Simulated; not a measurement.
Al(NCS)3 (AlC3S3N3). Total charge 0; triplet. Geometry B3LYP-D4/def2-SVP, that of the neutral singlet; atoms count from 1.

Cartesian coordinates in Å:
```
Al 0.003 0.005 -0.003
N -1.577 0.631 0.466
C -2.651 1.060 0.795
S -4.059 1.620 1.224
N 0.148 -1.066 -1.395
C 0.232 -1.797 -2.346
S 0.344 -2.755 -3.592
N 1.436 0.445 0.923
C 2.418 0.737 1.552
S 3.705 1.120 2.377
```

At PBE0-D4/def2-TZVP a singlet of charge 0 lies 4.07 eV below the triplet at the same geometry.

Problem. Estimate the Mulliken populations from the PBE0/def2-TZVP orbitals of the program.

Solution. 
```json
{"atom": "Al1", "charge (e)": "0.17", "spin (α − β)": "0.53"}
{"atom": "N2", "charge (e)": "-0.13", "spin (α − β)": "0.07"}
{"atom": "C3", "charge (e)": "0.17", "spin (α − β)": "0.07"}
{"atom": "S4", "charge (e)": "-0.09", "spin (α − β)": "0.35"}
{"atom": "N5", "charge (e)": "-0.13", "spin (α − β)": "0.07"}
{"atom": "C6", "charge (e)": "0.17", "spin (α − β)": "0.07"}
{"atom": "S7", "charge (e)": "-0.09", "spin (α − β)": "0.34"}
{"atom": "N8", "charge (e)": "-0.13", "spin (α − β)": "0.07"}
{"atom": "C9", "charge (e)": "0.17", "spin (α − β)": "0.07"}
{"atom": "S10", "charge (e)": "-0.09", "spin (α − β)": "0.34"}
```
Mulliken values depend strongly on the basis.

Problem. Where does the spin sit?

Solution. Summed by element: Al 0.53, N 0.22, C 0.21, S 1.03, of 2 unpaired in all. Largest on single atoms: Al1 0.53, S4 0.35, S7 0.34.

Problem. And the Mayer bond orders between heavy atoms (over 0.3)?

Solution. Al1–N2 1.12 (1.76 Å); Al1–N5 1.12 (1.76 Å); Al1–N8 1.12 (1.76 Å); N2–C3 1.95 (1.20 Å); C3–S4 1.89 (1.58 Å); N5–C6 1.95 (1.20 Å); C6–S7 1.89 (1.58 Å); N8–C9 1.95 (1.20 Å); C9–S10 1.89 (1.58 Å).
